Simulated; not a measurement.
Reaction (formal exchange of groups at the Si–B bond): `C[SiH]([SiH3])BO` + CH₄ → `C[SiH](C)[SiH3]` + `BO`

Isolated molecules relaxed with PBE0-D4/def2-TZVP; ΔE leaves out vibrations. CCSD(T)/CBS is the MP2 limit (def2-TZVPP, def2-QZVPP) plus CCSD(T) − MP2 in def2-TZVPP, frozen cores. This one scheme is used for every species. One conformer a species, not always the lowest.

```tsv
species	MP2/CBS(def2) energy (Eh)
`C[SiH]([SiH3])BO`	-721.53555
CH₄	-40.43551
`C[SiH](C)[SiH3]`	-660.20238
`BO`	-101.77518
```

(1) Work out ΔE.

Largest T1 diagnostic among the species: 0.014.

Results:

(1) ΔE = (-660.20238) + (-101.77518) − (-721.53555) − (-40.43551) = -0.00650 Eh = -17.1 kJ/mol. CCSD(T)/CBS gives -11.9 kJ/mol.

Leaving LDA and LC-ωPBE aside and taking each functional with its dispersion term where it has one, the values, not all of them listed here, spread over 14.1 kJ/mol, from ωB97M-V to PBE-D4. From PBE to PBE0 (25 % exact exchange), in def2-TZVPP and without D4, ΔE moves by −4.8 kJ/mol. At CCSD(T), def2-SVP lies +7.4 kJ/mol from the extrapolated value and def2-TZVPP +0.8 kJ/mol.

Wall times of runs on species here (5 to 14 atoms): PBE-D4/def2-TZVPP single point (4 runs), 0.3 to 1.9 s each; PBE0-D4/def2-TZVP vibrational analysis (4 runs), 1.7 s to 2.1 min each. They ran on 2 to 4 threads of Intel Xeon 6975P-C or Intel Xeon Platinum 8581C (where recorded). Some hosts were shared with other jobs. The program was a development build.
